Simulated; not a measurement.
Reactions of GeH8OSi2, SMILES `[OH][GeH]([SiH3])[SiH3]`.

Isolated molecules relaxed with PBE0-D4/def2-TZVP; ΔE leaves out vibrations. CCSD(T)/CBS is the MP2 limit (def2-TZVPP, def2-QZVPP) plus CCSD(T) − MP2 in def2-TZVPP, frozen cores. This one scheme is used for every species. Double bonds are as drawn, so ΔE can hold a change between cis and trans. def2 core potentials past Kr. For Ga, Ge, Te outer-core shells are correlated without core-valence functions, which leaves a few kJ/mol of doubt a bond. Scalar relativity is left out up to krypton. Each species was taken in one conformer, which may not be the lowest.

```json
{"reaction": "`[OH][GeH]([SiH3])[SiH3]` + `F[SiH2]N[SiH3]` → `F[SiH2]N([SiH3])[SiH3]` + `[OH][GeH2][SiH3]`", "CCSD(T)/CBS(def2) (eV)": "?"}
{"reaction": "`[OH][GeH]([SiH3])[SiH3]` + `CCB(O)O` → `CCB(O)O[SiH3]` + `[OH][GeH2][SiH3]`", "CCSD(T)/CBS(def2) (eV)": "-0.71"}
{"reaction": "`[OH][GeH]([SiH3])[SiH3]` + `[OH][Al]([F])[F]` → `[OH][GeH]([F])[SiH3]` + `[OH][Al]([F])[SiH3]`", "CCSD(T)/CBS(def2) (eV)": "?"}
{"reaction": "`[OH][GeH]([SiH3])[SiH3]` + `F/C=C\\S` → `[OH][GeH]([SiH3])[SH]` + `F/C=C/[SiH3]`", "CCSD(T)/CBS(def2) (eV)": "-1.00"}
{"reaction": "`[OH][GeH]([SiH3])[SiH3]` + `C[SiH2][TeH]` → `C[SiH2][Te][SiH3]` + `[OH][GeH2][SiH3]`", "CCSD(T)/CBS(def2) (eV)": "-0.48"}
{"reaction": "`[OH][GeH]([SiH3])[SiH3]` + `C[O][AlH][SH]` → `C[O][AlH][S][SiH3]` + `[OH][GeH2][SiH3]`", "CCSD(T)/CBS(def2) (eV)": "-0.43"}
{"reaction": "`[OH][GeH]([SiH3])[SiH3]` + `[OH][Ga]([Cl])[Cl]` → `[SiH3][O][Ga]([Cl])[Cl]` + `[OH][GeH2][SiH3]`", "CCSD(T)/CBS(def2) (eV)": "-0.81"}
```

**Question.** Fill in the missing values. (An estimate is asked.)

**Answer.** Computed: `[OH][GeH]([SiH3])[SiH3]` + `F[SiH2]N[SiH3]` → `F[SiH2]N([SiH3])[SiH3]` + `[OH][GeH2][SiH3]`: -0.36 eV; `[OH][GeH]([SiH3])[SiH3]` + `[OH][Al]([F])[F]` → `[OH][GeH]([F])[SiH3]` + `[OH][Al]([F])[SiH3]`: +1.13 eV.

Largest T1 diagnostic: 0.013, for `[OH][Al]([F])[SiH3]`.

Wall times of runs on species here (5 to 15 atoms): PBE0-D4/def2-TZVPP single point (18 runs), 1.2 to 22 s each on 2 to 4 threads, plus one NVIDIA H100 GPU for one of the runs; PBE0-D4/def2-TZVP vibrational analysis (15 runs), 28 s to 4.5 min each on 2 to 4 threads, plus one NVIDIA H100 GPU for one of the runs. They ran on various AMD EPYC, Arm Neoverse and Intel Xeon processors (where recorded). Some hosts and some GPUs were shared, and the program was a development build.
